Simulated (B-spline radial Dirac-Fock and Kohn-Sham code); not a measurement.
# At³³⁺: scattering cross sections and density moments

System: astatine as At³³⁺, [Kr] 4d10 4f6.

Calculated with a B-spline atomic structure program, using configuration-average Dirac-Fock orbitals.

```
Sum of ⟨r⟩                          : 12.17 bohr
Sum of ⟨r²⟩                         : 4.254 bohr²
Sum of ⟨1/r⟩                        : 641.51 per bohr
Langevin diamagnetic susceptibility : -3.37 × 10⁻⁶ cm³/mol
Lamb shielding (α²/3)Σ⟨1/r⟩         : 11390 ppm
```

Coherent scattering is the Thomson cross section weighted by f₀², without anomalous dispersion; incoherent scattering is Klein-Nishina weighted by S. The Lamb formula is the non-relativistic shielding expression. Electron correlation is left out. A dash stands where the photon energy is too low for the impulse approximation behind that column.

```
hν (keV)  coherent (b)  incoherent (b)  incoherent per electron (b)
       1          1792               –                            –
       5          1637               –                            –
  8.0478          1428               –                            –
      10          1281           3.709                       0.0713
      20         699.5           8.786                        0.169
      50         216.7           16.58                        0.319
     500         4.062           14.42                        0.277
    1000         1.069           10.80                        0.208
```

Incoherent scattering overtakes coherent scattering between 50 and 500 keV.
